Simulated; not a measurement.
Problem. Coulomb parameter of the 4f shell of the thulium ion Tm3+ in the model configuration [Xe] 4f10.5 6s1.5, as a second difference U = [E(n + 0.5) + E(n - 0.5) - 2 E(n)] / (0.5)^2 with all orbitals relaxed. "Bare": the charge of the atom changes with n. "Screened": the 6s shell takes up the change at fixed total charge, which measures U(4f,4f) + U(6s,6s) - 2 U(4f,6s). All-electron calculation, scalar-relativistic Kohn-Sham, PBEsol, spin-unpolarised, spherical densities, finite nucleus; Fermi nuclear charge, rms radius 5.2256 fm. Program: a radial shooting solver on a logarithmic mesh with Libxc functionals. Estimate both.

Solution. U(bare) = 21.861 eV, U(screened by 6s) = 9.526 eV, against the Slater integral F0(4f,4f) = 36.008 eV with frozen orbitals.

Time and hardware: 5 timed runs behind this needed 0.15 to 0.16 s of wall time each (median 0.15 s), on one thread (processor not recorded).
